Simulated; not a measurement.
`Br[B]1[SiH2][SnH2]1`. Total charge 0; spin multiplicity 1. Sn takes the def2 core potential.

```xyz
8

Br   -0.6844   -2.3441    1.6909
B     0.0600   -1.1521    0.3981
Si    1.2742    0.2886    0.5787
Sn   -1.1050    0.1166   -0.9035
H     1.8758    0.8330   -0.6628
H     1.9170    0.8281    1.8055
H    -0.5802    0.9760   -2.2752
H    -2.7574    0.4538   -0.6316
```

Task: List the harmonic frequencies (cm⁻¹, unscaled) at PBE0-D4/def2-TZVP. (Estimate.)

Result: The calculation gave: 106, 113, 175, 312, 321, 382, 399, 457, 467, 538, 694, 705, 910, 950, 1920, 1949, 2215, 2251.

Task: Is this a minimum?

Result: Yes, all 18 modes are real.

Task: Give the ideal-gas thermochemistry at 298.15 K and 1 bar (rigid rotor, harmonic oscillator; point group C1, symmetry number 1).

Result: Zero-point energy 88.9 kJ/mol; H(298) − E = 110.6 kJ/mol; entropy 371.6 J/(mol·K), of which translation 177.3, rotation 125.0, vibration 69.3; G(298) − E = -0.1 kJ/mol.

Task: Rotational constants (cm⁻¹)?

Result: 0.09122, 0.02626, 0.02064.

Wall times of runs on this molecule (8 atoms): PBE0-D4/def2-TZVP relaxation, 18 s; PBE0-D4/def2-TZVP vibrational analysis, 76 s. They ran on 4 threads of Intel Xeon 6975P-C. The hosts were shared with other jobs. The program was a development build.
